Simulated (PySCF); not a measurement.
# How the method moves the proton affinities of `O=C1OC[C@H](F)O1` (C3H3FO3)

Coordinates in Å; atoms count from 1 in this order:
```
O     2.5168   -0.7521    0.5844
C     1.4149   -0.4376    0.2993
O     1.0340    0.1661   -0.8400
C    -0.3712    0.2873   -0.8791
C    -0.7853    0.0040    0.5602
F    -0.9871    1.1629    1.2372
O     0.3168   -0.6534    1.0823
H    -0.6536    1.3037   -1.1829
H    -0.7910   -0.4466   -1.5846
H    -1.6790   -0.6247    0.6822
```

All levels share the PBE0-D3(BJ)/def2-SVP structures and the GFN2-xTB thermal terms; only the single-point energies (PySCF) change. Values are proton affinities (298 K, kJ/mol).

```
                      level   O1   O3   time
    PBE0-D3(BJ)/ma-def2-SVP  782  659   38 s
PBE0-D3(BJ)/6-311++G(2d,2p)  794  666   76 s
      PBE0-D3(BJ)/def2-TZVP  796  669      –
     ωB97X-D3(BJ)/def2-TZVP  798  674  100 s
```

Times are wall times for all single points of a level on 1 thread of Arm Neoverse N1, a shared host; the dash marks the run that also made the structures.

The widest spread is that of O1: 16 kJ/mol, from 782 to 798.

Note: thermal terms of `O=C1OC(F)C[OH+]1` come from a GFN2-xTB structure of other bonding; O7 is not listed: the run failed or kept an imaginary mode, or the ion rearranged or equalled another; a site not listed may be the best one.
